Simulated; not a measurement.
Results at the PBE0-D4/def2-TZVP geometry: size of the dipole moment (ωB97M-V/def2-TZVPP) 1.65 D; HOMO–LUMO gap (PBE0/def2-TZVPP) 5.61 eV; LUMO energy (PBE/def2-TZVPP) -2.76 eV.

Each molecule was computed in one conformer, which needn't be the lowest.

(1) Which molecule gave them?
A. `N/C=C(\N)C=O`
B. `[CH3][Zn][O]C=N`
C. `CN(C=N)C=O`
D. `CN=C(O)C=N`

Answers

(1) D. The others give `CN(C=N)C=O`: 0.87, 7.17, -1.71; `[CH3][Zn][O]C=N`: 3.82, 6.88, -1.43; `N/C=C(\N)C=O`: 4.29, 5.38, -1.76.

Wall time of a run on species here: PBE0-D4/def2-TZVP vibrational analysis, 2.9 min. It ran on 4 threads of Arm Neoverse V2. Shared host; development build.
